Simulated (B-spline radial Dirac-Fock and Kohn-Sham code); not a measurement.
## What relativity does to the binding energies of Ac⁸¹⁺

System: the Ac⁸¹⁺ ion, configuration [He] 2s2 2p4.

Both columns are ΔSCF binding energies of the configuration average from a radial B-spline solver: non-relativistic Hartree-Fock with a point nucleus, and Dirac-Fock with a finite nucleus and the Coulomb interaction alone, averaged over the two j levels with weights 2j+1.

```tsv
shell	Hartree-Fock (eV)	Dirac-Fock (eV)	shift (eV)	shift (%)
1s	103118.4	116769.9	+13651.49	+13.24
2s	24244.6	28324.8	+4080.25	+16.83
2p	23897.6	25529.3	+1631.65	+6.83
```

Relativity binds 1s, 2s, 2p more strongly, among those listed most of all 2s in relative terms.

Values without a named source are computed, but for edge energies of neutral atoms, which are taken from tables.
